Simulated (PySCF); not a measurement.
C2H6N (SMILES CC[NH]), doublet, at a GFN2-xTB geometry, atoms displaced at random by about 0.03 Å a coordinate.

Input for PySCF:
```python
from pyscf import gto, scf, dft

mol = gto.Mole()
mol.atom = '''
    C     1.054959   -0.469550    0.054700
    C    -0.063252    0.495494    0.103501
    N    -1.371473   -0.006133   -0.107378
    H     2.018716    0.138089    0.231057
    H     0.983576   -1.143819    0.863624
    H     1.170401   -0.951461   -0.905556
    H     0.110677    1.332423   -0.714296
    H    -0.024526    1.155179    0.995630
    H    -1.293332   -1.057882   -0.202583
'''
mol.basis = '6-31g'
mol.charge = 0
mol.spin = 1
mol.verbose = 4
mol.build()

mf = dft.UKS(mol)
mf.xc = 'r2scan'
mf.kernel()
g = mf.nuc_grad_method()
grad = g.kernel()
```

Problem. What does this run give for the Mulliken (on the basis functions themselves) charges in atom order, <S^2>, number of basis functions, nuclear repulsion energy, total energy?

Solution. 
```yaml
Mulliken (on the basis functions themselves) charges in atom order: C1 -0.51, C2 -0.26, N3 -0.41, H4 0.16, H5 0.18, H6 0.18, H7 0.18, H8 0.20, H9 0.26
"<S^2>": 0.755
number_of_basis_functions: 39
nuclear_repulsion_energy: 76.2161 Eh
total_energy: -134.3664 Eh
```

These values belong to the state on which the SCF converged, which isn't shown to be the lowest.

Problem. Roughly what does it cost on one core?

Solution. around 14 core-seconds (rough).
